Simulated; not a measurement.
Computed with an electronic-structure code on PBE0-D4/def2-TZVP structures; ΔE is electronic, products minus reactants. CCSD(T)/CBS adds triple-zeta CCSD(T) − MP2 to the extrapolated MP2 energy (def2 sets, frozen cores). This one scheme is used for every species. Functionals use def2-TZVPP. B3LYP here is the variant with VWN-RPA as its local correlation; programs differ in this. HSE06 is defined as in plane-wave codes. One conformer a species, not always the lowest.

Reaction (ligand exchange at a B–Cl bond): `C=NB(F)Cl` + H–F → `C=NB(F)F` + HCl

```tsv
level	ΔE (kJ/mol)	difference from CCSD(T)/CBS
LDA (SPW92)	-51.3	2.1
PBE-D4	-47.5	5.9
revPBE-D4	-44.4	9.0
BLYP-D4	-54.8	-1.4
B97M-V	-60.5	-7.1
B3LYP-D4	-57.7	-4.3
r2SCANh-D4	-56.3	-2.9
r2SCAN0-D4	-57.0	-3.6
HSE06-D4	-50.6	2.8
BHLYP-D4	-63.2	-9.8
CAM-B3LYP-D4	-63.4	-10.0
ωB97X-V	-58.3	-4.9
ωB97M-V	-58.0	-4.6
B2PLYP	-59.7	-6.3
PBE-QIDH	-53.8	-0.4
PBE	-50.3	3.1
revPBE	-50.3	3.1
BLYP	-60.7	-7.3
r2SCAN	-56.6	-3.2
PBE0	-53.3	0.1
B3LYP	-62.4	-9.0
r2SCANh	-57.1	-3.7
r2SCAN0	-57.9	-4.5
HSE06	-53.0	0.4
BHLYP	-67.3	-13.9
CAM-B3LYP	-66.0	-12.6
LC-ωPBE	-57.7	-4.3
RPA@PBE/def2-TZVPP	-60.5	-7.1
HF/def2-SVP	-78.2	-24.8
MP2/def2-SVP	-63.8	-10.4
CCSD/def2-SVP	-69.9	-16.5
CCSD(T)/def2-SVP	-68.1	-14.7
HF/def2-TZVPP	-77.0	-23.6
MP2/def2-TZVPP	-50.8	2.6
SCS-MP2/def2-TZVPP	-57.0	-3.6
HF/def2-QZVPP	-77.5	-24.1
MP2/def2-QZVPP	-48.1	5.3
SCS-MP2/def2-QZVPP	-54.5	-1.1
MP2/CBS(def2)	-45.9	7.5
CCSD/CBS(def2)	-57.0	-3.6
CCSD(T)/CBS	-53.4	0
```

Largest T1 diagnostic among the species: 0.013.

Leaving LDA and LC-ωPBE aside and taking each functional with its dispersion term where it has one, the values spread over 19.0 kJ/mol, from CAM-B3LYP-D4 to revPBE-D4. At CCSD(T), def2-SVP lies −14.7 kJ/mol from the extrapolated value and def2-TZVPP −5.0 kJ/mol. The D4 term adds +4.7 kJ/mol with B3LYP and +2.5 kJ/mol with PBE0; it sums over pairs of atoms, weighted by their polarisabilities, and B3LYP, whose exchange is more repulsive, gets the larger term.

CCSD(T)/CBS has its own doubt, a few kJ/mol and more with outer-core shells, so smaller differences from it don't rank the levels.

Wall times of runs on species here (2 to 7 atoms): CCSD(T)/def2-QZVPP single point (2 runs), 0.75 to 0.95 s each; PBE0-D4/def2-TZVPP single point (4 runs), 0.15 to 2.5 s each; B3LYP-D4/def2-TZVPP single point (4 runs), 0.25 to 4 s each; r2SCANh-D4/def2-TZVPP single point (4 runs), 0.45 to 5.5 s each; wB97M-V/def2-TZVPP single point (4 runs), 0.55 to 11 s each; PBE0-D4/def2-TZVP vibrational analysis (4 runs), 1.2 to 99 s each. They ran on 2 threads of Arm Neoverse V2 (where recorded). Some hosts were shared, and the program was a development build.
